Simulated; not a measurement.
Reactions of CH6FNSi (`NC[SiH2]F`).

Program: an electronic-structure code. Geometries: PBE0-D4/def2-TZVP. ΔE: electronic, gas phase. CCSD(T)/CBS is the MP2 limit (def2-TZVPP, def2-QZVPP) plus CCSD(T) − MP2 in def2-TZVPP, frozen cores. This one scheme is used for every species, atoms too. DFT in def2-TZVPP. Open shells (•) are unrestricted, without spin–orbit coupling. Spin–orbit coupling would lower the free atoms: a little for C, F, Si. Bonds to Se are less sure, by a few kJ/mol each and by 10 to 20 or more in all where they break to atoms, as the def2 sets lack core-valence functions. Scalar relativity is left out up to krypton. One conformer a species, not always the lowest.

```json
{"reaction": "`NC[SiH2]F` + `[NH2][AlH2]` → `NC[SiH2][NH][AlH2]` + H–F", "CCSD(T)/CBS(def2) (kcal/mol)": "18.4"}
{"reaction": "`NC[SiH2]F` + `O=C([SeH])O[SiH3]` → `O=C(O[SiH3])[SiH2]F` + `NC[SeH]`", "CCSD(T)/CBS(def2) (kcal/mol)": "?"}
{"reaction": "`NC[SiH2]F` + CH₄ → `CCN` + `F[SiH3]`", "CCSD(T)/CBS(def2) (kcal/mol)": "8.5"}
{"reaction": "`NC[SiH2]F` + `C1=C[SiH2]1` → `F[SiH2]C1=C[SiH2]1` + CH₃NH₂", "CCSD(T)/CBS(def2) (kcal/mol)": "?"}
{"reaction": "`NC[SiH2]F` → C• + F• + 6 H• + N• + Si•", "CCSD(T)/CBS(def2) (kcal/mol)": "849.8"}
{"reaction": "`NC[SiH2]F` + CH₃OH → `COC[SiH2]F` + NH₃", "CCSD(T)/CBS(def2) (kcal/mol)": "2.2"}
{"reaction": "`NC[SiH2]F` → `NCF` + `[SiH2]`", "CCSD(T)/CBS(def2) (kcal/mol)": "95.9"}
{"reaction": "`NC[SiH2]F` + `NBO` → `NBOC[SiH2]F` + NH₃", "CCSD(T)/CBS(def2) (kcal/mol)": "4.4"}
{"reaction": "`NC[SiH2]F` + CH₃NH₂ → `CN[SiH2]CN` + H–F", "CCSD(T)/CBS(def2) (kcal/mol)": "?"}
{"reaction": "`NC[SiH2]F` → `[CH2]N`• + `F[SiH2]`•", "CCSD(T)/CBS(def2) (kcal/mol)": "84.8"}
```

Task: Fill in the missing values. (Best estimate.)

Result: The calculation gave: `NC[SiH2]F` + `O=C([SeH])O[SiH3]` → `O=C(O[SiH3])[SiH2]F` + `NC[SeH]`: +6.5 kcal/mol; `NC[SiH2]F` + `C1=C[SiH2]1` → `F[SiH2]C1=C[SiH2]1` + CH₃NH₂: -7.7 kcal/mol; `NC[SiH2]F` + CH₃NH₂ → `CN[SiH2]CN` + H–F: +20.0 kcal/mol.

Largest T1 diagnostic: 0.016, for `[CH2]N`•.

Wall-clock times of runs on species here (2 to 15 atoms): PBE0-D4/def2-TZVPP single point (23 runs), 0.15 to 5.5 s each on 2 to 4 threads, plus one NVIDIA H100 GPU for one of the runs; PBE0-D4/def2-TZVP vibrational analysis (16 runs), 0.9 s to 2.5 min each on 2 threads. They ran on various AMD EPYC, Arm Neoverse and Intel Xeon processors (where recorded). Some hosts and some GPUs were shared, so the times are rough. The program was a development build.
